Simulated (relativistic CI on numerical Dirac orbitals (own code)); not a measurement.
Ds³²⁺: q coefficients and field-shift factors

These numbers are calculated, not measured: Dirac-Coulomb-Breit CI, orbitals from a KLI potential per configuration, derivatives by finite differences, unscaled Slater integrals, QED left out (own radial code, finite nucleus).

Configuration list (outside the closed core [Kr] 4d10 4f14 5s2): 5p6.5d10, 5p6.5d9.5f, 5p6.5d9.6s, 5p5.5d10.5f, 5p6.5d9.6p. Double excitations out of closed p, d and f shells are left out; levels of such configurations are missing from the list, as are those of other unlisted configurations, and high levels can miss mixing partners.

With x = (α/α₀)² − 1 an excitation energy changes as ω = ω₀ + qx; K = 2q/ω₀ is the relative enhancement. Terms are leading LS components, so labels can repeat. The field-shift factor is F = δν/δ⟨r²⟩ for the transition from the lowest level.

Lowest level 5p6.5d10 1S_0.

```tsv
Level	ω₀ (cm⁻¹)	q (cm⁻¹)	F (GHz/fm²)
5p6.5d9.5f 3P°_0	1511254	-10610	241
5p6.5d9.5f 3P°_1	1531997	-5686	246
5p6.5d9.5f 3H°_5	1559150	-11480	245
5p6.5d9.5f 3D°_2	1561552	-8841	248
5p6.5d9.5f 3F°_3	1579675	-10310	249
5p6.5d9.5f 3G°_4	1583724	-11240	248
5p6.5d9.5f 3H°_6	1610185	43420	277
5p6.5d9.5f 1D°_2	1616542	43230	278
5p6.5d9.5f 3F°_4	1641215	43320	280
5p6.5d9.5f 3G°_5	1653047	42790	281
5p6.5d9.5f 3D°_3	1660208	42300	281
5p6.5d9.5f 3D°_1	1707703	109200	301
5p6.5d9.6s 3D_3	1769599	-1.518e+06	10100
5p6.5d9.6s 1D_2	1781686	-1.505e+06	9990
5p6.5d9.5f 3H°_4	1814997	252600	340
5p6.5d9.5f 3F°_2	1827247	254300	344
5p6.5d9.5f 3G°_3	1861304	253700	344
5p6.5d9.5f 3D°_2	1869844	304100	371
5p6.5d9.5f 3H°_5	1890366	307800	374
5p6.5d9.5f 3F°_3	1908386	305100	376
5p6.5d9.5f 3G°_4	1912918	308100	376
5p6.5d9.6s 3D_1	2034101	-1.25e+06	10200
5p6.5d9.6s 3D_2	2041846	-1.244e+06	10100
```

At this charge energies of transitions that change n are usually good to better than 1 %, and those within a shell (Δn = 0) to a few per cent.

Question: Which transition from the lowest level has the largest |K|?

Answer: 5p6.5d9.6s 3D_3 at 1769599 cm⁻¹, K = -1.72.
